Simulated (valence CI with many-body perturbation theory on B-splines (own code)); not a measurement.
## Th VIII: calculated level list

Method: configuration interaction combined with many-body perturbation theory (CI+MBPT): five valence electrons over a frozen Dirac-Fock core [Xe] 4f14 5d10, a basis of 11 s, 11 p, 10 d, 8 f, 5 g, 2 h functions for each j, with the one-electron correlation potential Σ1, the two-electron term Σ2, the three-electron term Σ3, Breit, model QED; selected CI, second order for the rest, scaled by the run's own slope (own B-spline code, finite nucleus).

No measured levels were compared; by estimate levels hold to about 250 cm⁻¹ or 0.2 % of their energy and the worst to 1 %, as in measured heavy ions of charge 2 to 7; those with d or f electrons hold less well. Among the levels kept, up to 2300 cm⁻¹ of a level comes from second order outside the variational space, and about a tenth of that is noise between levels of different J, which matters for small intervals.

Levels 46 to 90 of 193, with energies above the lowest level, (6s^2 6p1/2^2 6p3/2) J=3/2. "Leading %" is the weight of the configuration and term that name the level; weights of strongly mixed levels are sums over their largest components and can fall short. In the jj column 3d3/2^4 stands for four electrons in 3d with j = 3/2.

```csv
No.,Configuration,Term,J,E (cm⁻¹),Leading %,g,Second component,Leading jj
46,6s6p⁴,²D,5/2,283350,20,1.179,20 % 6s²6p²6d ²D,6s^2 6p1/2 6p3/2 6d5/2 (68 %)
47,6s²6p²6d,²G,9/2,288330,52,1.211,43 % 6s²6p²6d ⁴F,6s^2 6p1/2 6p3/2 6d5/2 (93 %)
48,5f6s²6p²,²F°,5/2,290610,81,0.877,7 % 5f6s²6p² ⁴F°,5f5/2 6s^2 6p3/2^2 (78 %)
49,5f6s²6p²,²F°,7/2,290920,74,1.144,13 % 5f6s²6p² ⁴F°,5f7/2 6s^2 6p3/2^2 (93 %)
50,6s²6p²6d,⁴P,5/2,291200,30,1.313,16 % 6s²6p²6d ²D,6s^2 6p1/2 6p3/2 6d3/2 (58 %)
51,6s²6p²6d,²P,3/2,295030,24,1.230,23 % 6s²6p²6d ²D,6s^2 6p1/2 6p3/2 6d3/2 (74 %)
52,6s²6p²6d,²P,1/2,295860,39,1.391,27 % 6s²6p²6d ⁴P,6s^2 6p1/2 6p3/2 6d3/2 (65 %)
53,5f²6s²6p,⁴I°,9/2,298520,62,0.807,27 % 5f²6s²6p ²H°,5f5/2^2 6s^2 6p1/2 (94 %)
54,6s²6p²6d,⁴D,3/2,299740,21,1.200,17 % 6s6p⁴ ²D,6s^2 6p1/2 6p3/2 6d5/2 (44 %)
55,6s²6p²6d,²F,7/2,304300,41,1.082,33 % 6s²6p²6d ²G,6s^2 6p1/2 6p3/2 6d5/2 (75 %)
56,6s²6p²6d,²F,5/2,305020,26,1.150,20 % 6s²6p²6d ⁴D,6s^2 6p1/2 6p3/2 6d5/2 (39 %)
57,6s²6p²6d,²S,1/2,305040,35,1.760,17 % 6s²6p²6d ²P,6s^2 6p1/2 6p3/2 6d5/2 (48 %)
58,5f²6s²6p,⁴G°,5/2,306590,70,0.670,18 % 5f²6s²6p ²F°,5f5/2^2 6s^2 6p1/2 (74 %)
59,5f²6s²6p,⁴I°,11/2,307280,55,1.005,20 % 5f²6s²6p ⁴H°,5f5/2 5f7/2 6s^2 6p1/2 (95 %)
60,5f²6s²6p,²G°,9/2,308410,29,1.040,21 % 5f²6s²6p ⁴H°,5f5/2 5f7/2 6s^2 6p1/2 (95 %)
61,5f²6s²6p,⁴G°,7/2,308860,36,0.966,13 % 5f²6s²6p ⁴F°,5f5/2 5f7/2 6s^2 6p1/2 (91 %)
62,6s²6p²6d,²D,3/2,310670,39,1.056,27 % 6s²6p²6d ²P,6s^2 6p1/2 6p3/2 6d5/2 (72 %)
63,5f²6s²6p,²D°,3/2,312520,42,0.683,42 % 5f²6s²6p ⁴F°,5f5/2^2 6s^2 6p1/2 (49 %)
64,5f²6s²6p,²D°,5/2,312770,31,1.142,27 % 5f²6s²6p ⁴F°,5f5/2 5f7/2 6s^2 6p1/2 (81 %)
65,6s²6p²6d,²D,5/2,313060,27,1.240,25 % 6s6p⁴ ²D,6s^2 6p1/2 6p3/2 6d5/2 (46 %)
66,5f²6s²6p,⁴H°,7/2,313090,38,0.868,24 % 5f²6s²6p ⁴G°,5f5/2^2 6s^2 6p1/2 (74 %)
67,5f²6s²6p,⁴G°,11/2,315300,53,1.197,27 % 5f²6s²6p ²H°,5f7/2^2 6s^2 6p1/2 (84 %)
68,5f²6s²6p,²I°,13/2,315400,33,1.119,29 % 5f²6s²6p ⁴I°,5f7/2^2 6s^2 6p1/2 (50 %)
69,5f²6s²6p,⁴G°,9/2,317370,35,1.092,17 % 5f²6s²6p ⁴H°,5f5/2 5f7/2 6s^2 6p1/2 (89 %)
70,5f6s6p³,⁶F,7/2,318520,36,1.223,19 % 5f6s6p³ ⁴G,5f5/2 6s 6p1/2^2 6p3/2 (75 %)
71,5f²6s²6p,⁴D°,7/2,319830,49,1.284,26 % 5f²6s²6p ²F°,5f7/2^2 6s^2 6p1/2 (80 %)
72,5f6s6p³,⁶F,9/2,320100,41,1.300,20 % 5f6s6p³ ⁴G,5f5/2 6s 6p1/2^2 6p3/2 (45 %)
73,5f6s6p³,⁶F,3/2,321080,37,1.061,17 % 5f6s6p³ ⁴D,5f5/2 6s 6p1/2^2 6p3/2 (64 %)
74,5f6s6p³,⁶F,5/2,321100,34,1.130,13 % 5f6s6p³ ⁴F,5f5/2 6s 6p1/2^2 6p3/2 (67 %)
75,5f²6s²6p,⁴P°,1/2,321380,46,1.990,36 % 5f²6s²6p ²S°,5f5/2 5f7/2 6s^2 6p1/2 (94 %)
76,5f²6s²6p,⁴D°,3/2,321620,31,1.221,22 % 5f²6s²6p ²P°,5f5/2 5f7/2 6s^2 6p1/2 (54 %)
77,5f²6s²6p,²F°,7/2,321980,42,1.051,29 % 5f²6s²6p ²G°,5f5/2 5f7/2 6s^2 6p1/2 (69 %)
78,5f6s6p³,⁶F,1/2,322590,51,-0.228,34 % 5f6s6p³ ⁴D,5f5/2 6s 6p1/2^2 6p3/2 (79 %)
79,5f²6s²6p,²H°,9/2,323050,41,1.047,16 % 5f²6s²6p ⁴G°,5f7/2^2 6s^2 6p1/2 (90 %)
80,5f²6s²6p,⁴D°,1/2,323090,62,0.387,16 % 5f²6s²6p ²P°,5f5/2^2 6s^2 6p1/2 (68 %)
81,5f6s6p³,⁶F,11/2,325010,48,1.338,35 % 5f6s6p³ ⁴G,5f7/2 6s 6p1/2^2 6p3/2 (87 %)
82,5f²6s²6p,²F°,5/2,325790,36,1.064,23 % 5f²6s²6p ⁴D°,5f5/2 5f7/2 6s^2 6p1/2 (78 %)
83,6s6p⁴,²P,3/2,326180,33,1.114,18 % 6s6p⁴ ²D,6s 6p1/2 6p3/2^3 (51 %)
84,5f²6s²6p,²K°,13/2,327030,54,1.007,30 % 5f²6s²6p ²I°,5f5/2 5f7/2 6s^2 6p1/2 (50 %)
85,6s²6p²6d,²P,1/2,329020,30,1.182,29 % 6s6p⁴ ²P,6s 6p1/2 6p3/2^3 (45 %)
86,5f²6s²6p,²I°,11/2,329360,51,1.000,42 % 5f²6s²6p ²H°,5f5/2 5f7/2 6s^2 6p1/2 (81 %)
87,5f²6s²6p,²P°,3/2,329570,30,1.188,26 % 5f²6s²6p ⁴D°,5f7/2^2 6s^2 6p1/2 (74 %)
88,5f6s6p³,⁴F,7/2,331250,33,1.236,14 % 5f6s6p³ ⁴D,5f7/2 6s 6p1/2^2 6p3/2 (82 %)
89,5f²6s²6p,⁴D°,5/2,331430,29,1.179,27 % 5f²6s²6p ²F°,5f7/2^2 6s^2 6p1/2 (83 %)
90,6s²6p²7p,⁴D°,1/2,331470,38,0.664,35 % 6s²6p²7p ²P°,6s^2 6p1/2^2 7p1/2 (86 %)
```

Where two levels of one J and parity lie close, their mixing, g and order are uncertain.

Cost: the run behind this needed 16 min on one thread of Intel Xeon at 2.3 GHz. The host was shared with other jobs.
